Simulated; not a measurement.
Calculated with an electronic-structure code (gas phase, PBE0-D4/def2-TZVP geometries, no zero-point term in ΔE). CCSD(T)/CBS adds triple-zeta CCSD(T) − MP2 to the extrapolated MP2 energy (def2 sets, frozen cores). This one scheme is used for every species. Functionals use def2-TZVPP. HSE06 is defined as in plane-wave codes. Elements past krypton have def2 core potentials. For In outer-core shells are correlated without core-valence functions, which leaves a few kJ/mol of doubt a bond. One conformer a species, not always the lowest.

Reaction (hydrogenolysis of the In–O bond): `[F][In-]1([Cl])[O]C=CC=[O+]1` + H₂ → `[F][InH][Cl]` + `O=C/C=C\O`

`[F][In-]1([Cl])[O]C=CC=[O+]1`:

Cartesian coordinates in Å:
```
F -0.398 -3.001 1.102
In -0.545 -1.783 -0.393
Cl -1.311 -2.429 -2.459
O -1.508 -0.053 0.320
C -0.917 1.046 0.528
C 0.424 1.357 0.328
C 1.397 0.488 -0.155
O 1.268 -0.722 -0.500
H -1.560 1.845 0.916
H 0.737 2.364 0.569
H 2.413 0.888 -0.257
```

H₂:

Cartesian coordinates in Å:
```
H -0.099 -0.349 0.087
H 0.099 0.349 -0.087
```

`[F][InH][Cl]`:

Cartesian coordinates in Å:
```
F 0.298 0.694 1.718
In 0.041 0.149 -0.125
Cl -0.656 -2.048 -0.181
H 0.316 1.205 -1.413
```

`O=C/C=C\O`:

Z-matrix (Å, degrees):
```
C
C 1 1.428
O 1 1.235 2 123.3
H 1 1.103 2 117.8 3 -180.0
C 2 1.361 1 118.6 3 0.0
H 2 1.080 1 120.8 3 -180.0
O 5 1.306 2 123.5 1 -0.0
H 5 1.088 2 122.4 1 180.0
H 7 1.010 5 105.2 2 -0.0
```

CCSD(T)/CBS gives +27.0 kcal/mol.

Problem. Another level gave +22.7 kcal/mol. Which?
A. HSE06/def2-TZVPP
B. BLYP/def2-TZVPP
C. CAM-B3LYP-D4/def2-TZVPP
D. SCS-MP2/def2-TZVPP

Solution. C. CAM-B3LYP-D4 22.7, SCS-MP2/def2-TZVPP 25.7, HSE06 18.6, BLYP 17.5 kcal/mol.

Largest T1 diagnostic among the species: 0.018.

Leaving LDA and LC-ωPBE aside and taking each functional with its dispersion term where it has one, the values, not all of them listed here, spread over 6.9 kcal/mol, from PBE-D4 to BHLYP-D4. LDA lies −1.4 kcal/mol from PBE without D4. The D4 term adds +3.8 kcal/mol with B3LYP and +2.2 kcal/mol with PBE0; it sums over pairs of atoms, weighted by their polarisabilities, and B3LYP, whose exchange is more repulsive, gets the larger term. From BLYP to BHLYP (50 % exact exchange), in def2-TZVPP and without D4, ΔE moves by +4.9 kcal/mol.

B3LYP here is the variant with VWN-RPA as its local correlation; programs differ in this.

CCSD(T)/CBS has its own doubt, a few kJ/mol and more with outer-core shells, so smaller differences from it don't rank the levels.

Wall times of runs on species here (2 to 11 atoms): PBE-D4/def2-TZVPP single point (4 runs), 0.1 to 9.5 s each on 2 threads, plus one NVIDIA H100 GPU for one of the runs; CAM-B3LYP-D4/def2-TZVPP single point (4 runs), 0.1 to 8.5 s each on 2 threads, plus one NVIDIA H100 GPU for one of the runs; LC-wPBE/def2-TZVPP single point, 6 s on one NVIDIA H100 GPU, with 2 threads; PBE0-D4/def2-TZVP vibrational analysis (4 runs), 0.15 s to 2.3 min each on 2 threads, plus one NVIDIA H100 GPU for one of the runs. The processor was AMD EPYC 7R13 (where recorded). Some hosts and some GPUs were shared, so the times are rough. The program was a development build.
